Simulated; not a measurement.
Start from `B[SiH](C)[SiH3]` and change one atom or group to get `B[SiH](C)B[SiH3]`.

PBE0-D4/def2-TZVP geometries, multiplicity 1. Each molecule was computed in one conformer, which needn't be the lowest.

| property | `B[SiH](C)[SiH3]` |
| --- | --- |
| size of the dipole moment (ωB97M-V/def2-TZVPP) / D | 1.02 |
| HOMO energy (B3LYP/def2-TZVPP) / eV | -7.43 |
| LUMO energy (ωB97M-V/def2-TZVPP) / eV | -0.47 |
| LUMO energy (PBE0/def2-TZVPP) / eV | -2.35 |
| HOMO–LUMO gap (PBE/def2-TZVPP) / eV | 3.27 |
| size of the dipole moment (B3LYP/def2-TZVPP) / D | 0.99 |

(1) What does the change do to each property? (Best estimate.)

## Answers

(1) The program gave:
```
                                          property  `B[SiH](C)B[SiH3]`  shift
size of the dipole moment (ωB97M-V/def2-TZVPP) / D                0.68  -0.34
               HOMO energy (B3LYP/def2-TZVPP) / eV               -7.26   0.17
             LUMO energy (ωB97M-V/def2-TZVPP) / eV               -1.23  -0.76
                LUMO energy (PBE0/def2-TZVPP) / eV               -3.15  -0.80
               HOMO–LUMO gap (PBE/def2-TZVPP) / eV                2.33  -0.94
  size of the dipole moment (B3LYP/def2-TZVPP) / D                0.69  -0.30
```

With PBE0 the HOMO rises by 0.17 eV and the LUMO falls by 0.80 eV, so the gap narrows by about 0.97 eV. PBE moves the HOMO by 0.17 eV and ωB97M-V by 0.13 eV. Dipoles are sizes alone; their direction can turn.

B3LYP here is the variant with VWN-RPA as its local correlation; programs differ in this.

Wall times of runs on species here (13 to 15 atoms): PBE0-D4/def2-TZVPP single point (2 runs), 3.1 to 3.3 s each; B97M-V/def2-TZVPP single point, 11 s; wB97M-V/def2-TZVPP single point (2 runs), 11 to 13 s each; PBE0-D4/def2-TZVP relaxation (2 runs), 26 to 83 s each; PBE0-D4/def2-TZVP vibrational analysis, 2.6 min. They ran on 4 threads of Arm Neoverse V1 or Intel Xeon Platinum 8488C. The hosts were shared, and the program was a development build.
